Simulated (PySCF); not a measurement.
C5H13NSi.
Atom-mapped SMILES: `[CH3:1][NH:2][Si@H:3]1[CH2:4][C@@H:5]([CH3:6])[CH2:7]1`

Definitions: NICS(0) = −σiso at the ring centroid; NICS(1) = −σiso and NICS(1)zz = −σzz at ±1 Å along the ring normal z. Level: GIAO PBE0/pcSseg-1 (PySCF, non-relativistic, gas phase) on the GFN2-xTB geometry, one conformer.

Ring bond lengths (Å), with Mayer bond orders in brackets: Si3–C4 1.901 (0.93), C4–C5 1.543 (0.96), C5–C7 1.545 (0.97), C7–Si3 1.917 (0.88).

Task: Give the NICS values of each ring in ppm.

Result: 
```json
{"ring": "Si3–C4–C5–C7", "type": "4-membered ring with Si; formal bonds all single", "NICS(0)": "-0.6", "NICS(1), two faces": "-1.4 / -1.6", "NICS(1)zz, two faces": "5.6 / 1.5", "rms pucker (Å)": "0.09", "centre to ring atoms, mean (Å)": "1.21"}
```

Task: What can be read from them?

Result: 
- Si3–C4–C5–C7: mean NICS(1)zz 3.5 ppm, deshielded. Si3, C4, C5, C7 have four or more neighbours, so the value isn't read as a sign of a π ring current. The two faces differ by 4.1 ppm, so no symmetry operation interchanges them.

Task: At the first NICS(1) probe listed for ring Si3–C4–C5–C7, 1 Å off the ring, what do the in-plane components average?

Result: The isotropic value is a third of the trace: (3 × -1.4 − (5.6))/2 = -4.9 ppm.

Task: How shielded are the nuclei of the rings and their hydrogens (means over atoms taken as equivalent)?

Result: 
| atoms | environment | σ isotropic (ppm) |
| --- | --- | --- |
| Si3 | SiH silicon | 367.0 |
| C4 (×2) | sp3 carbon bound to silicon | 156.1 |
| C5 | four-membered-ring carbon | 162.8 |
| H on Si3 | Si–H hydrogen | 26.75 |
| H on C4 (×2) | methylene hydrogen | 29.95 |
| H on C4 (×2) | methylene hydrogen | 30.81 |
| H on C5 | methine hydrogen | 29.74 |

Conformer computed: `[CH3:1][NH:2][Si@H:3]1[CH2:4][C@@H:5]([CH3:6])[CH2:7]1`: C1–N2–Si3–C4 176°.

Cost: the PBE0/pcSseg-1 NMR shielding run behind this (20 atoms in its input) needed 1.8 min (wall time) on one thread of Intel Xeon at 2.5 GHz, with a peak memory of 0.85 GiB. The host was shared with other jobs.
